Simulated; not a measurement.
Values are calculated unless marked as measured or tabulated.
All-electron atom: Pu82+ in [Ne] 3s2.

Level of theory: scalar-relativistic Kohn-Sham, PBE, spin-polarised, spherical densities, point nucleus (a radial shooting solver on a logarithmic mesh with Libxc functionals).

Energy parts (eV):
| part | energy |
|---|---|
| total | -543819.14 |
| kinetic | 686539.75 |
| electron-nucleus | -1259932.76 |
| Hartree | 35032.42 |
| exchange-correlation | -5458.55 |

Orbitals (lengths in bohr, moments of r in powers of bohr; r(max) is where P^2 peaks):
orbital  occ.  eigenvalue (eV)    r(max)      <r^2>
1s          2        -130725.5  0.007792  0.0002451
2s          2        -30981.46   0.04638   0.003571
2p          6        -26943.62   0.03979   0.003202
3s          2        -12644.94    0.1262    0.02022
3p          0        -11480.57    0.1274    0.02095
3d          0        -10747.34    0.1017    0.01646
4s          0        -6766.773    0.2507    0.06922

The highest occupied level is 3s at -12644.9 eV. The density falls to 0.001 e/bohr^3 at r = 0.40 bohr. Summed over all electrons, <r^2> = 0.06729 bohr^2, which gives a Langevin (diamagnetic) susceptibility term of -0.0533 x 10^-6 cm^3/mol.

Timing: the run behind this took 0.13 s of wall time on one thread (processor not recorded).
